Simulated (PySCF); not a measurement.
A species of formula C7H11NSi has this rotational fingerprint, computed with PBE0/pcSseg-1 in PySCF (dipole) on a GFN2-xTB geometry, gas phase:

```
Rotational constants : A = 3954, B = 695.1, C = 682.2 MHz
Dipole components    : |μa| = 5.04 D, |μb| = 0.10 D, |μc| = 0.94 D
Inertial defect      : -114.05 u·Å²
κ                    : -0.99
```

Question: Which structure is it? (One computed conformer of each.)
A. `[N:1]#[C:2][C@H:3]1[CH2:4][Si@H:5]([CH:6]2[CH2:7][CH2:8]2)[CH2:9]1` with C4–Si5–C6–C7 -61°
B. `[H]/[N:8]=[CH:7]/[C@@H:6]1[CH2:5][Si@:3]([C:2]#[CH:1])([CH3:4])[CH2:9]1` with C5–C6–C7–N8 -124°, C2–Si3–C5–C6 -103°, Si3–C5–C6–C7 -129°, C5–C6–C9–Si3 9°, C2–Si3–C9–C6 104°
C. `[CH:1]#[C:2][C@:3]1([N:4]2[CH2:5][CH2:6]2)[CH2:7][CH2:8][SiH2:9]1` with C2–C3–N4–C5 32°, C3–N4–C5–C6 -110°, C2–C3–C7–C8 -140°, C3–C7–C8–Si9 15°, C7–C8–Si9–C3 -12°
D. `[cH:1]1[cH:2][cH:3][n:4]([CH:5]2[CH2:6][SiH2:7][CH2:8]2)[cH:9]1` with C3–N4–C5–C6 -57°

Answer: A. It is N#C[C@H]1C[Si@H](C2CC2)C1, a near-prolate asymmetric top, point group C1. The candidates at the same level (rigid rotor, commonest isotopes):

```csv
SMILES,A (MHz),B (MHz),C (MHz),μa (D),μb (D),μc (D),Δ (u·Å²),point group,rotor
[H]/N=C/[C@H]1C[Si@](C)(C#C)C1,2664,753.4,662.3,1.16,2.05,0.03,-97.44,near Cs,near-prolate asymmetric top
C#C[C@]1(N2CC2)CC[SiH2]1,1925,1235,1045,0.22,0.12,0.04,-188.28,C1,asymmetric top
N#C[C@H]1C[Si@H](C2CC2)C1,3954,695.1,682.2,5.04,0.10,0.94,-114.05,C1,near-prolate asymmetric top
c1ccn(C2C[SiH2]C2)c1,4160,793.4,760.6,2.02,0.65,0.00,-93.97,Cs,near-prolate asymmetric top
```

`C#C[C@]1(N2CC2)CC[SiH2]1` has B 78 % too high; `[H]/N=C/[C@H]1C[Si@](C)(C#C)C1` has A 33 % too low; `c1ccn(C2C[SiH2]C2)c1` has B 14 % too high. No structure here is proved a minimum.

Time and hardware: 4 timed runs behind this (PBE0/pcSseg-1 NMR shielding; inputs of 20 atoms) took 52 s to 2.3 min of wall time each, on one thread of various Arm Neoverse and Intel Xeon processors. The hosts were shared with other jobs, which can slow a run.
